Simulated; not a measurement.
Gas-phase electronic energies from the program, PBE0-D4/def2-TZVP geometries. CCSD(T)/CBS is the MP2 limit (def2-TZVPP, def2-QZVPP) plus CCSD(T) − MP2 in def2-TZVPP, frozen cores. This one scheme is used for every species. Functionals use def2-TZVPP. For Mg outer-core shells are correlated without core-valence functions, which leaves a few kJ/mol of doubt a bond. One conformer a species, not always the lowest.

Reaction (ligand exchange at a Mg–O bond): `C[O][Mg][O]C` + H₂S → `C[O][Mg][SH]` + CH₃OH

```csv
species,PBE-D4 energy (Eh)
`C[O][Mg][O]C`,-430.10609
H₂S,-399.22838
`C[O][Mg][SH]`,-713.70991
CH₃OH,-115.63347
```

(1) Work out ΔE.

Largest T1 diagnostic among the species: 0.011.

Answers

(1) ΔE = (-713.70991) + (-115.63347) − (-430.10609) − (-399.22838) = -0.00891 Eh = -0.24 eV. CCSD(T)/CBS gives -0.17 eV.

At CCSD(T), def2-SVP lies +0.15 eV from the extrapolated value and def2-TZVPP −0.00 eV. In def2-TZVPP, CCSD(T) changes the Hartree–Fock value by +0.04 eV (the triples alone add −0.01 eV) and MP2 changes it by +0.06 eV. From BLYP to BHLYP (50 % exact exchange), in def2-TZVPP and without D4, ΔE moves by −0.03 eV.

Wall times of runs on species here (3 to 11 atoms): CCSD(T)/def2-SVP single point (4 runs), 0.15 to 6.5 s each on 2 to 4 threads; CCSD(T)/def2-QZVPP single point (2 runs), 8 to 87 s each on 2 threads. The processor was Arm Neoverse V2 (where recorded). Some hosts were shared with other jobs. The program was a development build.
